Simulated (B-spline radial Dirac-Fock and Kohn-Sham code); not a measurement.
The computed values come from a radial atomic solver: a relativistic independent-particle model: LDA orbitals of the hole state, radiative multipoles to third order, Auger rates from the Coulomb interaction with a continuum orbital, Dirac-Fock energies. Free neutral atoms.

Q: Order these holes by natural width, smallest first.
A. Yb M5 (3d5/2)
B. Pb L2 (2p1/2)
C. Ir L3 (2p3/2)
D. Ce L3 (2p3/2)
E. Pu M4 (3d3/2)

A: A (1.49 eV), D (3.21 eV), E (4.01 eV), C (5.24 eV), B (6.09 eV).
